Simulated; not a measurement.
Values are calculated unless marked as measured or tabulated.
Species: Db IV. Configuration: [Rn] 5f14 6d2.

Code: a radial shooting solver on a logarithmic mesh with Libxc functionals. Model: Dirac Kohn-Sham, BLYP, spin-unpolarised, spherical densities, finite nucleus; open shells fill j = l - 1/2 first; Fermi nuclear charge, rms radius 5.96 fm (estimated from 0.836 A^(1/3) + 0.57 fm).

Energy parts (Ry):
total: -79438.1326
kinetic: 106249.2869
electron-nucleus: -213202.4653
Hartree: 28751.0983
exchange-correlation: -1236.0525

Orbitals (lengths in bohr, moments of r in powers of bohr; r(max) is where P^2 peaks):
| orbital | occ. | eigenvalue (Ry) | r(max) | <r> |
|---|---|---|---|---|
| 1s1/2 | 2 | -11841.62 | 0.006218 | 0.01106 |
| 2s1/2 | 2 | -2334.681 | 0.03911 | 0.04547 |
| 2p1/2 | 2 | -2267.121 | 0.02654 | 0.03592 |
| 2p3/2 | 4 | -1710.506 | 0.03734 | 0.04809 |
| 3s1/2 | 2 | -614.7689 | 0.1115 | 0.1195 |
| 3p1/2 | 2 | -582.5635 | 0.1021 | 0.1111 |
| 3p3/2 | 4 | -449.9916 | 0.1232 | 0.1328 |
| 3d3/2 | 4 | -399.4564 | 0.09369 | 0.1136 |
| 3d5/2 | 6 | -375.0553 | 0.09902 | 0.1197 |
| 4s1/2 | 2 | -169.8936 | 0.2470 | 0.2570 |
| 4p1/2 | 2 | -154.5447 | 0.2417 | 0.2531 |
| 4p3/2 | 4 | -117.7794 | 0.2809 | 0.2937 |
| 4d3/2 | 4 | -93.70356 | 0.2671 | 0.2861 |
| 4d5/2 | 6 | -87.38907 | 0.2777 | 0.2974 |
| 4f5/2 | 6 | -55.67724 | 0.2295 | 0.2781 |
| 4f7/2 | 8 | -53.87398 | 0.2340 | 0.2835 |
| 5s1/2 | 2 | -42.15952 | 0.4975 | 0.5161 |
| 5p1/2 | 2 | -35.58782 | 0.5050 | 0.5283 |
| 5p3/2 | 4 | -25.63917 | 0.5814 | 0.6118 |
| 5d3/2 | 4 | -16.04443 | 0.6088 | 0.6597 |
| 5d5/2 | 6 | -14.59511 | 0.6319 | 0.6871 |
| 5f5/2 | 6 | -3.76791 | 0.7158 | 0.8862 |
| 5f7/2 | 8 | -3.52218 | 0.7309 | 0.9120 |
| 6s1/2 | 2 | -8.05020 | 1.025 | 1.113 |
| 6p1/2 | 2 | -5.95848 | 1.096 | 1.217 |
| 6p3/2 | 4 | -4.27505 | 1.307 | 1.472 |
| 6d3/2 | 2 | -2.05816 | 1.685 | 2.027 |
| 6d5/2 | 0 | -1.94006 | 1.780 | 2.136 |
| 7s1/2 | 0 | -2.08718 | 2.424 | 2.663 |
| 7p1/2 | 0 | -1.62334 | 2.785 | 3.066 |
| 7p3/2 | 0 | -1.37490 | 3.282 | 3.544 |

The highest occupied level is 6d3/2 at -28.003 eV. The configuration is held as typed, so some empty levels lie below it. For comparison, the ionisation energy in NIST's Atomic Spectra Database is 33 eV (theoretical). In exact Kohn-Sham theory the highest level is minus the ionisation energy, but local and semilocal functionals leave it too shallow, through self-interaction and a potential that decays too fast; potentials with the right tail come closer.

Beside tabulated values, note that spin-unpolarised runs miss the spin-polarisation part of the exchange energy of open shells.

The calculation behind this needed 0.31 s of wall time on one thread (processor not recorded).
